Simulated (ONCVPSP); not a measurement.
# Scattering properties, ONCV potential for I (Z = 53)

* Element: iodine
* Generator: ONCVPSP 4.0.1
* Type: optimised norm-conserving Vanderbilt (ONCV)
* Functional: PBE
* Relativity: scalar-relativistic
* Frozen core: [Kr] 4d10
* Valence charge: 7
* Reference configuration: 5s2 5p3 (charge +2)
* Partial waves: 5s: rc 1.45 bohr, ncon 3, nbas 6, qcut 4 1/bohr, 3 projectors, debl 3.1 Ha; 5p: rc 1.60 bohr, ncon 4, nbas 9, qcut 5.5 1/bohr, 2 projectors, debl 3.9 Ha
* Local potential: polynomial inside 1.20 bohr (lpopt 4, dvloc0 0 Ha)
* Core correction: none

The phase is arctan(r·R′/R) of the radial function R(r), unwrapped; energies in Ha, scanned from -3 to 5 Ha. A pole is an energy at which the radial function vanishes at the test radius. The pseudo phase is shifted by a multiple of π to meet the all-electron one at the reference energy, and phase errors are pseudo minus all-electron; the curves can meet again beyond the range given. Levels narrower than the energy grid can be missing from the lists of poles.

| channel | radius (bohr) | reference energy (Ha) | poles, all-electron | poles, pseudo | unbroken range about the reference energy with phases within 0.05 rad | phase error 1 Ha above the reference energy (rad) |
| --- | --- | --- | --- | --- | --- | --- |
| s | 1.47 | -1.32 | 4.59 | 4.59 | the whole range | +0.000 |
| p | 1.62 | -0.90 | 3.96 | 3.96 | the whole range | +0.001 |

Note: ghosts flagged at negative energy: s at -186.6 eV, p at -115.4 eV; GHOST(+) flagged for s at 194.2 eV. A true bound ghost makes a file unfit for plane-wave use.

Phases in the p channel:

```csv
E (Ha),all-electron,pseudo
-2.98,1.148,1.166
-2.76,1.108,1.121
-2.54,1.060,1.070
-2.32,1.002,1.010
-2.10,0.929,0.935
-1.88,0.837,0.841
-1.66,0.717,0.719
-1.44,0.558,0.559
-1.22,0.351,0.352
-1.00,0.096,0.096
-0.78,-0.186,-0.186
-0.56,-0.456,-0.456
-0.34,-0.682,-0.682
-0.12,-0.858,-0.858
0.10,-0.992,-0.991
0.32,-1.093,-1.093
0.54,-1.173,-1.172
0.76,-1.235,-1.235
0.98,-1.286,-1.286
1.20,-1.327,-1.327
1.42,-1.363,-1.362
1.64,-1.393,-1.392
1.86,-1.419,-1.418
2.08,-1.441,-1.441
2.30,-1.462,-1.462
2.52,-1.480,-1.480
2.74,-1.496,-1.496
2.96,-1.512,-1.512
3.18,-1.526,-1.526
3.40,-1.539,-1.539
3.62,-1.552,-1.552
3.84,-1.564,-1.564
4.06,-1.576,-1.576
4.28,-1.587,-1.587
4.50,-1.599,-1.599
4.72,-1.610,-1.610
4.94,-1.621,-1.621
```

The ONCVPSP run behind this needed 3.6 s (wall time) on one thread (processor not recorded).
